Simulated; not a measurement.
Reactions of C$_{2}$H$_{6}$Cl$_{2}$O$_{3}$Si$_{2}$, SMILES `O[SiH](Cl)C=C[Si](O)(O)Cl`.

Calculated with an electronic-structure code (gas phase, PBE0-D4/def2-TZVP geometries, no zero-point term in ΔE). CCSD(T)/CBS is the MP2 limit (def2-TZVPP, def2-QZVPP) plus CCSD(T) − MP2 in def2-TZVPP, frozen cores. This one scheme is used for every species, atoms too. Double bonds are as drawn, so ΔE can hold a change between cis and trans. Functionals use def2-TZVPP. B3LYP here is the variant with VWN-RPA as its local correlation; programs differ in this. No spin–orbit coupling; open shells (•) take unrestricted orbitals. Spin–orbit coupling would lower the free atoms: a little for C, Cl, O, Si. Each species was taken in one conformer, which may not be the lowest.

| reaction | B3LYP-D4 (kJ/mol) | B2PLYP (kJ/mol) | ωB97M-V (kJ/mol) | HF/CBS(def2) (kJ/mol) | CCSD(T)/CBS(def2) (kJ/mol) |
| --- | --- | --- | --- | --- | --- |
| `O[SiH](Cl)/C=C\[Si](O)(O)Cl` + H–F → `O[Si](O)(F)Cl` + `C=C[SiH](O)Cl` | -127 | -146 | -134 | -184 | -132 |
| `O[SiH](Cl)/C=C\[Si](O)(O)Cl` + dichlorosilane → `O[Si](O)(Cl)[SiH](Cl)Cl` + `C=C[SiH](O)Cl` | 24 | 24 | 31 | 18 | 26 |
| `O[SiH](Cl)/C=C\[Si](O)(O)Cl` + H₂O → `O[Si](O)(O)Cl` + `C=C[SiH](O)Cl` | -91 | -108 | -98 | -141 | -96 |
| `O[SiH](Cl)/C=C\[Si](O)(O)Cl` + `F[SiH2]Cl` → `O[Si](O)(Cl)[SiH](F)Cl` + `C=C[SiH](O)Cl` | 32 | 30 | 38 | 23 | 33 |
| `O[SiH](Cl)/C=C\[Si](O)(O)Cl` → 2 C• + 2 Cl• + 6 H• + 3 O• + 2 Si• | 6024 | 5972 | 6093 | 4371 | 6087 |
| `O[SiH](Cl)/C=C\[Si](O)(O)Cl` + HCl → `O[Si](O)(Cl)Cl` + `C=C[SiH](O)Cl` | -74 | -88 | -81 | -112 | -81 |

Largest T1 diagnostic: 0.012, for Si•.

Wall times of runs on species here (2 to 15 atoms): CCSD(T)/def2-QZVPP single point (5 runs), 0.75 to 14 s each on 2 threads, plus one NVIDIA H100 GPU for 2 of the runs; PBE0-D4/def2-TZVP vibrational analysis (9 runs), 0.8 s to 3.6 min each on 2 to 4 threads, plus one NVIDIA H100 GPU for one of the runs. They ran on AMD EPYC 7R13 or Arm Neoverse V2 (where recorded). Some hosts and some GPUs were shared, so the times are rough. The program was a development build.
